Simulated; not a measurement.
Values are calculated unless marked as measured or tabulated.
All-electron atom: Md IV in [Rn] 5f10 7s2 (not the ground configuration).

Level of theory: Dirac Kohn-Sham, PBE, spin-unpolarised, spherical densities, point nucleus; open shells fill j = l - 1/2 first (a radial shooting solver on a logarithmic mesh with Libxc functionals).

Energy parts (hartree):
total: -35855.3186
kinetic: 46886.7945
electron-nucleus: -95188.5164
Hartree: 13017.1866
exchange-correlation: -570.7833

Orbitals (lengths in bohr, moments of r in powers of bohr; r(max) is where P^2 peaks):
orbital,occ.,eigenvalue (hartree),<1/r>,r(max)
1s1/2,2,-5376.020,148.2,0.006739
2s1/2,2,-1042.848,38.27,0.04172
2p1/2,2,-1007.792,38.06,0.02889
2p3/2,4,-781.0525,25.41,0.03909
3s1/2,2,-272.0188,13.71,0.1186
3p1/2,2,-256.2364,13.57,0.1092
3p3/2,4,-202.7139,10.21,0.1292
3d3/2,4,-178.9831,10.11,0.09856
3d5/2,6,-168.8073,9.508,0.1037
4s1/2,2,-74.14205,5.869,0.2629
4p1/2,2,-66.87122,5.743,0.2582
4p3/2,4,-52.27308,4.593,0.2959
4d3/2,4,-41.11706,4.421,0.2824
4d5/2,6,-38.54717,4.209,0.2927
4f5/2,6,-23.84969,3.974,0.2437
4f7/2,8,-23.13137,3.894,0.2481
5s1/2,2,-18.41944,2.668,0.5336
5p1/2,2,-15.41301,2.550,0.5443
5p3/2,4,-11.58694,2.111,0.6186
5d3/2,4,-7.25678,1.896,0.6526
5d5/2,6,-6.68895,1.812,0.6755
6s1/2,2,-3.81448,1.143,1.102
6p1/2,2,-2.86853,1.030,1.183
6p3/2,4,-2.18469,0.8489,1.375
5f5/2,6,-1.87179,1.357,0.7829
5f7/2,4,-1.78047,1.322,0.7981
7s1/2,2,-1.06260,0.4709,2.507

The highest occupied level is 7s1/2 at -28.915 eV. The density falls to 0.001 e/bohr^3 at r = 4.13 bohr.

Cost: the calculation behind this took 0.29 s on one thread (processor not recorded).
